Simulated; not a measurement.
Values are calculated unless marked as measured or tabulated.
Nd+, configuration [Xe] 4f4 6s1. Code: a radial shooting solver on a logarithmic mesh with Libxc functionals. Model: Dirac Kohn-Sham, PBEsol, spin-unpolarised, spherical densities, point nucleus; open shells are shared between the two j in proportion to 2j + 1; speed of light set to 171.295 atomic units (1.25 times the physical value, a model run).

Normalised radial functions P(r) = r R(r) (large component), r in bohr:

r,5p1/2,4f5/2
0.001551,0.0025,0.0000
0.002103,0.0038,0.0000
0.00285,0.0059,0.0000
0.003862,0.0094,0.0000
0.005276,0.0152,0.0000
0.00715,0.0244,0.0000
0.009691,0.0386,0.0000
0.01324,0.0609,0.0001
0.01794,0.0919,0.0002
0.02432,0.1318,0.0005
0.03296,0.1748,0.0014
0.04502,0.2055,0.0042
0.06102,0.1929,0.0115
0.0827,0.1051,0.0293
0.113,-0.0684,0.0709
0.1531,-0.2487,0.1531
0.2075,-0.2904,0.2962
0.2812,-0.0760,0.5037
0.3842,0.2973,0.7452
0.5207,0.4510,0.9255
0.7057,0.1402,0.9671
0.9641,-0.4577,0.8545
1.307,-0.8516,0.6567
1.771,-0.8195,0.4432
2.4,-0.5061,0.2611
3.279,-0.1976,0.1305
4.443,-0.0486,0.0561
6.022,-0.0063,0.0183
8.227,-0.0003,0.0038
11.15,0.0000,0.0004

5p1/2: eigenvalue -29.084 eV, 3 radial nodes at r = 0.101, 0.300, 0.763 bohr, <r> = 1.70 bohr, 90 % of the charge inside 2.49 bohr. 4f5/2: eigenvalue -8.817 eV, 0 radial nodes, <r> = 1.07 bohr, 90 % of the charge inside 1.88 bohr.

Timing: the run behind this took 0.29 s (wall time) on one thread (processor not recorded).
